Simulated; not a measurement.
Initial-state core-level shifts of the seaborgium ion Sg3+ when its valence configuration changes from [Rn] 5f14 6d3. Method: scalar-relativistic Kohn-Sham, SCAN, spin-polarised, spherical densities, finite nucleus; open shells are filled with parallel spins first (spin-orbit coupling, left out, can overturn this in heavy ions); meta-GGA in the generalised Kohn-Sham scheme; Fermi nuclear charge, rms radius 5.97 fm (estimated from 0.836 A^(1/3) + 0.57 fm); computed with a radial shooting solver on a logarithmic mesh with Libxc functionals. Shifts are changes of the shell-averaged eigenvalues in eV (positive: less bound); the change of the density at the nucleus, which sets a Mossbauer isomer shift, is in e/bohr^3, on a base of 2.34e+07.

valence	4s	4d	4f	5s	density at nucleus
5f13 6d3 7s1	-10.513	-10.459	-10.537	-10.036	+1612
5f14 6d2 7p1	-4.174	-4.176	-4.173	-4.139	+21
5f13 6d4	-8.084	-8.025	-8.104	-7.669	+371
5f13 6d3 7p1	-12.377	-12.319	-12.396	-11.916	+421
5f14 6d1 7p2	-8.366	-8.370	-8.364	-8.282	+63
5f13 6d2 7s1 7p1	-14.766	-14.714	-14.789	-14.234	+1794
5f13.5 6d3.5	-4.038	-4.010	-4.048	-3.839	+188

Time and hardware: 8 timed runs behind this took 0.33 to 0.42 s of wall time each (median 0.34 s), on one thread (processor not recorded).
